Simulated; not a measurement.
The fermium ion Fm4+, 96 electrons, occupied as [Rn] 5f10 (the NIST ground configuration).

All-electron calculation, non-relativistic Kohn-Sham, PBE, spin-unpolarised, spherical densities, point nucleus; relativity is left out, which matters for an element this heavy. Program: a radial shooting solver on a logarithmic mesh with Libxc functionals.

Energy parts (hartree):
part                       energy
total                 -31283.8946
kinetic                31278.1870
electron-nucleus      -74075.7316
Hartree                12011.6457
exchange-correlation    -497.9957

Orbitals (lengths in bohr, moments of r in powers of bohr; <r^-3> diverges for s and p1/2; r(90%) holds 90 % of the orbital's charge):
| orbital | occ. | eigenvalue (hartree) | r(90%) | <1/r> | <r^-3> | <r^4> |
|---|---|---|---|---|---|---|
| 1s | 2 | -4391.549 | 0.0268 | 99.44 | - | 2.341e-07 |
| 2s | 2 | -776.0004 | 0.0965 | 23.67 | - | 0.00003613 |
| 2p | 6 | -752.9879 | 0.0855 | 23.72 | 36510 | 0.00002228 |
| 3s | 2 | -202.1109 | 0.227 | 9.390 | - | 0.001132 |
| 3p | 6 | -190.6424 | 0.219 | 9.360 | 8418 | 0.0009730 |
| 3d | 10 | -169.2124 | 0.196 | 9.321 | 1547 | 0.0006097 |
| 4s | 2 | -54.35589 | 0.465 | 4.326 | - | 0.02054 |
| 4p | 6 | -48.90039 | 0.468 | 4.255 | 2266 | 0.02074 |
| 4d | 10 | -38.68511 | 0.469 | 4.117 | 386.8 | 0.02059 |
| 4f | 14 | -24.40323 | 0.459 | 3.910 | 104.4 | 0.01862 |
| 5s | 2 | -13.18266 | 0.928 | 2.064 | - | 0.3298 |
| 5p | 6 | -10.95086 | 0.968 | 1.977 | 581.9 | 0.3870 |
| 5d | 10 | -6.97966 | 1.07 | 1.784 | 85.27 | 0.5789 |
| 6s | 2 | -2.98763 | 2.05 | 0.8900 | - | 7.701 |
| 6p | 6 | -2.33242 | 2.27 | 0.8023 | 97.17 | 11.60 |
| 5f | 10 | -2.24283 | 1.48 | 1.358 | 14.09 | 2.144 |

The highest occupied level is 5f at -61.031 eV. Virial ratio -V/T = 2.00018. Summed over all electrons, <r^2> = 46.95 bohr^2, which gives a Langevin (diamagnetic) susceptibility term of -37.2 x 10^-6 cm^3/mol. The electron density at the nucleus is 7.238e+05 e/bohr^3.

Run time: the calculation behind this took 0.14 s on one thread (processor not recorded).
